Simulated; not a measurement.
Removal energies from the berkelium ion Bk11+, [Hg] 5f(5/2: 3, 7/2: 0) 6p(1/2: 2, 3/2: 1), by Delta-SCF beside the eigenvalue of the level emptied. Method: Dirac Kohn-Sham, BLYP, spin-unpolarised, spherical densities, finite nucleus; Fermi nuclear charge, rms radius of each element as measured or else 0.836 A^(1/3) + 0.57 fm; computed with a radial shooting solver on a logarithmic mesh with Libxc functionals. Sub-shells are occupied by j as written (lower j first in brackets).

6p3/2: final configuration [Hg] 5f(5/2: 3, 7/2: 0) 6p(1/2: 2, 3/2: 0); Delta-SCF (eV) 177.05; -eigenvalue (eV) 169.03
5f5/2: final configuration [Hg] 5f(5/2: 2, 7/2: 0) 6p(1/2: 2, 3/2: 1); Delta-SCF (eV) 185.78; -eigenvalue (eV) 174.52
6p1/2: final configuration [Hg] 5f(5/2: 3, 7/2: 0) 6p(1/2: 1, 3/2: 1); Delta-SCF (eV) 198.17; -eigenvalue (eV) 189.35
6s1/2: final configuration [Xe] 4f14 5d10 5f(5/2: 3, 7/2: 0) 6s1 6p(1/2: 2, 3/2: 1); Delta-SCF (eV) 224.31; -eigenvalue (eV) 215.01

Timing: 5 timed runs behind this took 0.24 to 0.25 s of wall time each (median 0.24 s), on one thread (processor not recorded).
